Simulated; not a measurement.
The gradient vanishes at this geometry of C2H8OSi (drawn as CC[SiH2]O).

```xyz
12

C     -1.3909     0.5345     0.3297
C     -0.5252    -0.1689    -0.7260
Si     1.1862    -0.6614    -0.1184
O      2.1111     0.6483     0.3566
H     -2.3886     0.7850    -0.0605
H     -0.9291     1.4761     0.6642
H     -1.5355    -0.0975     1.2195
H     -1.0215    -1.0902    -1.0797
H     -0.4053     0.4715    -1.6158
H      1.0316    -1.6234     1.0269
H      1.9661    -1.3043    -1.2180
H      1.9009     1.0301     1.2215
```
Charge 0, spin multiplicity 1.

Q: Minimum or saddle, according to PBE/def2-TZVP, restricted?

A: Minimum. Harmonic wavenumbers (cm⁻¹): 84, 156, 165, 216, 302, 546, 612, 668, 732, 809, 856, 888, 916, 957, 966, 1013, 1215, 1221, 1359, 1394, 1449, 1456, 2118, 2175, 2953, 2961, 2995, 3026, 3029, 3774. Another start of this set ends 0.016 eV lower at this level (same bonds; that end against this one: another conformation, C–Si–O–H torsions 175° against 77°; C1).
